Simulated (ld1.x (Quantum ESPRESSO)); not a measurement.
## Before and after: TM potential for Fr

ld1.x (Quantum ESPRESSO) 7.5 input, shortened:

```
&input
   title='Fr', zed=87., rel=1, dft='PBE', iswitch=3,
   config='[Rn] 5f-2 6d0 7s0.75 7p0'
 /
 &inputp
   pseudotype=2, tm=.true., lloc=-1, rcloc=2.85,
   nlcc=.true., rcore=2.60
 /
4
7S  1  0   0.75   0.00  3.20  3.20  0.0
7P  2  1   0.00   0.00  3.50  3.50  0.0
6D  3  2   0.00   0.00  4.20  4.20  0.0
5F  4  3  -2.00  -0.15  3.50  3.50  0.0
 &test
   configts(1)='6d0 7s0.75 7p0'
 /
```

Change: reference 7s1 7p0; wave 6d (bound): rc 4.20 bohr becomes 6d channel at 0.4 Ry: rc 4.20 bohr.

Cutoffs: the cutoffs (Ry, on a coarse ladder) from which the occupation-weighted sum of valence levels, in a spherical-Bessel basis at the reference potential, stays within 10 and 1 mRy of its value at 400 Ry; they do not see the model core or the augmentation charge, which bear on the density cutoff. Errors are all-electron minus pseudo energies relative to the spin-unpolarised reference configuration.

**Question.** What does the change do?

**Answer.** Both files are so soft that the ladder of cutoffs tells neither apart; the bound ghosts move from p, s to d, p, s; the number of tests with a reliable result goes from 5 to 2.

| quantity | base | changed |
| --- | --- | --- |
| cutoff, loose | 6 Ry | 6 Ry |
| cutoff, tight | 8 Ry | 8 Ry |
| bound ghosts | p, s | p, s, d |
| largest error over its own tests, meV | -9.4 | -18 |
| s: phases at 4.55 bohr within 0.05 rad from the reference energy up to (Ry; the scan ends near 5) | n/a | 1.1 |
| p: phases at 4.55 bohr within 0.05 rad from the reference energy up to (Ry; the scan ends near 5) | 0.1 | 0.2 |
| d: phases at 4.55 bohr within 0.05 rad from the reference energy up to (Ry; the scan ends near 5) | 1.0 | 0.7 |
| f: phases at 4.55 bohr within 0.05 rad from the reference energy up to (Ry; the scan ends near 5) | 0.3 | 0.4 |

Base: The cutoffs count occupied waves only; the empty 7p level needs 25 Ry at the loose tolerance. Changed file: The cutoffs count occupied waves only; the empty 7p level needs 25 Ry at the loose tolerance. A true bound ghost makes a file unfit for plane-wave use even where its test errors are small: the radial tests pick states by their node count and pass the ghost by.

Time and hardware: of two timed runs behind this, the shorter took 1.4 s of wall time and the longer 1.6 s, on one thread (processor not recorded).
